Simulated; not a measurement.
All-electron atom: Lv in [Rn] 5f14 6d10 7s2 7p4 (a chosen configuration; the ground configuration is not known).

Method: Dirac Kohn-Sham, PBE, spin-unpolarised, spherical densities, finite nucleus; open shells fill j = l - 1/2 first; Fermi nuclear charge, rms radius 6.12 fm (estimated from 0.836 A^(1/3) + 0.57 fm); computed with a radial shooting solver on a logarithmic mesh with Libxc functionals.

Energy parts (hartree):
part                        energy
total                  -52239.4083
kinetic                 77911.8276
electron-nucleus      -147743.4250
Hartree                 18349.1800
exchange-correlation     -756.9910

Orbitals (lengths in bohr, moments of r in powers of bohr):
| orbital | occ. | eigenvalue (hartree) | <r^2> | small-component weight |
|---|---|---|---|---|
| 1s1/2 | 2 | -7753.343 | 0.0001238 | 2.26e-01 |
| 2s1/2 | 2 | -1604.049 | 0.001744 | 5.63e-02 |
| 2p1/2 | 2 | -1569.976 | 0.001095 | 5.73e-02 |
| 2p3/2 | 4 | -1080.532 | 0.002242 | 4.19e-02 |
| 3s1/2 | 2 | -433.6186 | 0.01164 | 1.98e-02 |
| 3p1/2 | 2 | -415.5092 | 0.01005 | 2.00e-02 |
| 3p3/2 | 4 | -296.4207 | 0.01603 | 1.54e-02 |
| 3d3/2 | 4 | -266.6751 | 0.01168 | 1.53e-02 |
| 3d5/2 | 6 | -247.3276 | 0.01317 | 1.44e-02 |
| 4s1/2 | 2 | -126.2972 | 0.05236 | 7.80e-03 |
| 4p1/2 | 2 | -117.0889 | 0.05034 | 7.76e-03 |
| 4p3/2 | 4 | -82.75301 | 0.07410 | 5.99e-03 |
| 4d3/2 | 4 | -68.16073 | 0.06986 | 5.75e-03 |
| 4d5/2 | 6 | -62.85075 | 0.07646 | 5.41e-03 |
| 4f5/2 | 6 | -43.75800 | 0.06462 | 5.05e-03 |
| 4f7/2 | 8 | -42.17741 | 0.06749 | 4.90e-03 |
| 5s1/2 | 2 | -34.10709 | 0.2000 | 3.02e-03 |
| 5p1/2 | 2 | -29.86102 | 0.2053 | 2.92e-03 |
| 5p3/2 | 4 | -19.77587 | 0.2973 | 2.19e-03 |
| 5d3/2 | 4 | -13.52190 | 0.3298 | 1.95e-03 |
| 5d5/2 | 6 | -12.13343 | 0.3608 | 1.81e-03 |
| 6s1/2 | 2 | -6.87547 | 0.7943 | 9.58e-04 |
| 6p1/2 | 2 | -5.25273 | 0.8861 | 8.63e-04 |
| 5f5/2 | 6 | -4.66757 | 0.4654 | 1.38e-03 |
| 5f7/2 | 8 | -4.35423 | 0.4874 | 1.33e-03 |
| 6p3/2 | 4 | -2.95019 | 1.373 | 5.72e-04 |
| 6d3/2 | 4 | -1.02756 | 2.117 | 3.76e-04 |
| 6d5/2 | 6 | -0.82405 | 2.431 | 3.29e-04 |
| 7s1/2 | 2 | -0.73817 | 4.411 | 1.80e-04 |
| 7p1/2 | 2 | -0.35742 | 6.403 | 1.23e-04 |
| 7p3/2 | 2 | -0.13166 | 13.89 | 5.29e-05 |

The highest occupied level is 7p3/2 at -3.583 eV. The electron density at the nucleus is 5.052e+07 e/bohr^3. The density falls to 0.001 e/bohr^3 at r = 4.84 bohr.

Run time: the run behind this needed 0.17 s (wall time) on one thread (processor not recorded).
